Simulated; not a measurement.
Frontier orbitals of C$_{3}$H$_{10}$GeZn (`[CH3][Zn][CH2][CH2][GeH3]`).

```xyz
15

C     0.120   -3.065   -0.143
Zn    0.656   -1.200   -0.224
C     1.249    0.671   -0.304
C     0.447    1.654    0.552
Ge   -1.447    1.654    0.060
H    -0.755   -3.245   -0.773
H     0.922   -3.726   -0.484
H    -0.140   -3.353    0.880
H     1.221    0.981   -1.355
H     2.308    0.699   -0.019
H     0.823    2.680    0.463
H     0.501    1.398    1.615
H    -1.969    0.201    0.177
H    -2.311    2.558    0.960
H    -1.627    2.093   -1.406
```

The species carries charge 0 and has multiplicity 1. For Zn the d shell is correlated and the shells below it are frozen. Correlated methods include outer-core shells of Ge, which these sets cover unevenly. Scalar relativity is left out up to krypton. Geometry: relaxed with PBE0-D4/def2-TZVP. It is one conformer, not always the lowest. Basis def2-TZVPP.

```
             functional  HOMO (eV)  LUMO (eV)  gap (eV)
            LDA (SPW92)      -5.91      -1.08      4.83
                    PBE      -5.74      -0.84      4.90
                   PBE0      -6.84      -0.10      6.74
HSE06 (plane-wave form)      -6.45      -0.46      5.99
                ωB97X-V      -9.13       1.58     10.71
                ωB97M-V      -9.01       1.19     10.20
                     HF      -9.45       2.17     11.62
```

Problem. What is the vertical ionisation energy at frozen-core CCSD(T)/def2-TZVPP? (Estimate.)

Solution. The program gave: 8.90 eV (T1 of the cation 0.022).

Against PBE, PBE0 changes HOMO and LUMO by −1.10 and +0.74 eV, ωB97M-V by −3.27 and +2.03 eV. A gap of 4.90 eV thus becomes 10.20 eV for the same molecule, so an orbital gap means little without its functional. A positive LUMO is unbound and depends on the basis. −ε(HOMO) differs from that ionisation energy by −3.15 eV with PBE and +0.12 eV with ωB97M-V.

Wall-clock times of runs on this molecule (15 atoms): PBE0-D4/def2-TZVPP single point, 5.5 s; B97M-V/def2-TZVPP single point, 6.5 s; wB97X-V/def2-TZVPP single point, 6.5 s; wB97M-V/def2-TZVPP single point, 8 s; PBE0-D4/def2-TZVP relaxation, 27 s; PBE0-D4/def2-TZVP vibrational analysis, 3.3 min. They ran on one NVIDIA H100 GPU, with 2 threads of AMD EPYC 7R13. The hosts and some GPUs were shared, so the times are rough. The program was a development build.
